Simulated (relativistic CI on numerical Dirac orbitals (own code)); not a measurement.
Computed by Dirac-Coulomb-Breit CI, separate exchange-only KLI orbitals for each configuration, model QED, unscaled Slater integrals (own radial code, finite nucleus).

The strongest absorption lines from the ground level of an ion, among the configurations computed and to levels below about 27600 eV (vacuum wavelength in Å, gf): 0.4529 (0.22), 0.5537 (0.15), 0.5598 (0.55), 0.5670 (0.8), 0.5942 (0.28), 0.7362 (2.2), 0.7528 (0.15), 0.8554 (0.22).

Question: Which ion is it?
A. Cf XCI
B. Cf LXXXIX
C. Cn CIII
D. Cf LXXXVII

Answer: B. Cf LXXXIX has 10 electrons and the ground level 2s²2p⁶ ¹S0; the strongest line goes to 2s²2p⁵3d ¹P°1. The pattern of lines fixes the number of electrons, and along that sequence the line energies rise steadily with the charge (about as its square where n changes within one kind of shell, about linearly where n is kept but much faster in heavy ions where fine structure, which grows about as Z⁴, sets the gap, and irregularly where shells cross), which fixes Z. Configurations outside the model, such as inner-shell arrays, can give stronger lines. At this charge energies of transitions that change n are usually good to better than 1 %, and those within a shell (Δn = 0) to a few per cent.

LS names give the leading component of a level, which can be under half, so a name can repeat, a term be missing and a line seem to break the LS rules.

Timing: the calculation behind this needed 0.84 s (wall time) on one thread (processor not recorded).
